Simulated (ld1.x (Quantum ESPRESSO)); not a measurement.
# lead TM: all-electron and pseudo phase curves

* Element: Pb
* Generator: ld1.x (Quantum ESPRESSO) 7.5
* Type: norm-conserving Troullier–Martins (Kleinman–Bylander form)
* Functional: PBE
* Relativity: scalar-relativistic
* Frozen core: [Xe]
* Valence charge: 28
* Reference configuration: 4f14 5d10 6s2 6p1 (charge +1)
* Partial waves: 6p (bound): rc 2.45 bohr; 5d (bound): rc 1.50 bohr; 4f (bound): rc 0.60 bohr; 6s (bound): rc 2.15 bohr
* Local potential: the s channel
* Core correction: a·sin(br)/r model core inside 0.40 bohr

The phase is arctan(r·u′/u) with u = r·R(r), unwrapped; energies in Ry, scanned from -12 to 5 Ry. A pole is an energy at which the radial function vanishes at the test radius. The pseudo phase is shifted by a multiple of π to meet the all-electron one at the reference energy, and phase errors are pseudo minus all-electron; the curves can meet again beyond the range given. Levels narrower than the energy grid can be missing from the lists of poles. Where the grid stepped over a known ghost or core level, its pole and its step of π were put in at the level’s energy.

For each channel, where are the poles, and over which energies does the pseudopotential scatter like the atom?

```
channel  radius (bohr)  reference energy (Ry)  poles, all-electron  poles, pseudo  unbroken range about the reference energy with phases within 0.05 rad  phase error 1 Ry above the reference energy (rad)
      s           2.65                  -1.41        -11.16, -0.20          -0.23                                                           -11.1 to 1.8                                             -0.003
      p           2.65                  -0.72          -6.85, 1.50           1.37                                                            -6.8 to 2.8                                             -0.007
      d           2.65                  -2.12          -1.99, 4.26          -1.98                                                              below 0.2                                             +0.006
      f           2.65                 -10.33                 2.38           4.46                                                             below -0.3                                             +0.000
```

A Bessel basis up to 400 Ry misses an occupied level by 4.63 Ry, so cutoffs and ghosts were not judged.

Phases in the s channel:

```
E (Ry)  all-electron  pseudo
-12.00         4.595   1.453
-11.76         4.593   1.452
-11.52         4.591   1.450
-11.28         4.589   1.449
-11.04         1.449   1.447
-10.80         1.446   1.446
-10.56         1.444   1.444
-10.32         1.443   1.442
-10.08         1.441   1.440
 -9.84         1.439   1.438
 -9.60         1.437   1.436
 -9.36         1.435   1.434
 -9.12         1.432   1.432
 -8.88         1.430   1.430
 -8.64         1.427   1.427
 -8.40         1.425   1.425
 -8.16         1.422   1.422
 -7.92         1.419   1.419
 -7.68         1.416   1.416
 -7.44         1.413   1.412
 -7.20         1.409   1.409
 -6.96         1.405   1.405
 -6.72         1.401   1.401
 -6.48         1.397   1.396
 -6.24         1.392   1.391
 -6.00         1.387   1.386
 -5.76         1.381   1.380
 -5.52         1.374   1.374
 -5.28         1.367   1.367
 -5.04         1.359   1.359
 -4.80         1.350   1.350
 -4.56         1.340   1.339
 -4.32         1.328   1.327
 -4.08         1.314   1.313
 -3.84         1.298   1.297
 -3.60         1.277   1.276
 -3.36         1.251   1.250
 -3.12         1.218   1.216
 -2.88         1.172   1.170
 -2.64         1.105   1.103
 -2.40         1.000   0.997
 -2.16         0.809   0.805
 -1.92         0.412   0.409
 -1.68        -0.311  -0.313
 -1.44        -0.921  -0.921
 -1.20        -1.218  -1.218
 -0.96        -1.369  -1.370
 -0.72        -1.459  -1.461
 -0.48        -1.520  -1.522
 -0.24        -1.565  -1.569
  0.00        -1.601  -1.605
  0.24        -1.631  -1.637
  0.48        -1.659  -1.667
  0.72        -1.685  -1.695
  0.96        -1.710  -1.725
  1.20        -1.737  -1.756
  1.44        -1.766  -1.793
  1.68        -1.799  -1.837
  1.92        -1.838  -1.895
  2.16        -1.887  -1.975
  2.40        -1.950  -2.096
  2.64        -2.039  -2.303
  2.88        -2.170  -2.687
  3.12        -2.381  -3.301
  3.36        -2.731  -3.848
  3.60        -3.236  -4.156
  3.84        -3.714  -4.325
  4.08        -4.026  -4.428
  4.32        -4.213  -4.496
  4.56        -4.331  -4.546
  4.80        -4.410  -4.584
```

Timing: the run behind this took 2.9 s of wall time on one thread (processor not recorded).
